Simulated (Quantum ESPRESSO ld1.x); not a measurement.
The numbers below are computed, except where a source is named.
Species: Md XCVIII. Configuration: [He] 2s2. Code: ld1.x of Quantum ESPRESSO 7.5. Model: Dirac Kohn-Sham, relativistic LDA (MacDonald-Vosko exchange, VWN5 correlation), spin-unpolarised, spherical densities, point nucleus.

Radial electron density D(r) = 4 pi r^2 rho(r):

r (bohr),D(r) (e/bohr)
0.0005973,19.88
0.0006575,22.36
0.0007179,24.86
0.0007903,27.89
0.000863,30.94
0.0009499,34.60
0.001037,38.27
0.001142,42.63
0.001247,46.98
0.001373,52.11
0.001499,57.17
0.00165,63.07
0.001802,68.83
0.001983,75.45
0.002165,81.80
0.002384,88.98
0.002603,95.73
0.002865,103.2
0.003129,109.9
0.003444,117.1
0.003791,124.0
0.00414,129.7
0.004557,135.2
0.004976,139.4
0.005477,142.7
0.005981,144.4
0.006584,144.6
0.00719,143.1
0.007914,139.5
0.008642,134.5
0.009513,127.1
0.01039,118.8
0.01143,108.4
0.01249,97.94
0.01374,86.14
0.01501,75.50
0.01652,64.73
0.01804,56.15
0.01986,48.70
0.02169,43.90
0.02387,40.93
0.02628,40.10
0.02869,40.77
0.03158,42.36
0.03449,43.88
0.03796,44.79
0.04146,44.37
0.04563,42.18
0.04983,38.56
0.05485,33.15
0.0599,27.36
0.06593,20.84
0.072,15.25
0.07925,10.08
0.08654,6.409
0.09526,3.586
0.104,1.932
0.1145,0.8884
0.125,0.3935
0.1376,0.1433
0.1503,0.05028
0.1654,0.01387

D(r) has 2 maxima, at r = 0.00633, 0.0386 bohr, and minima at 0.0261 bohr, inside which lie 2.16 electrons.

The calculation behind this took 0.54 s of wall time on one thread of Intel Xeon at 2.6 GHz. The host was shared with other jobs, which can slow a run.
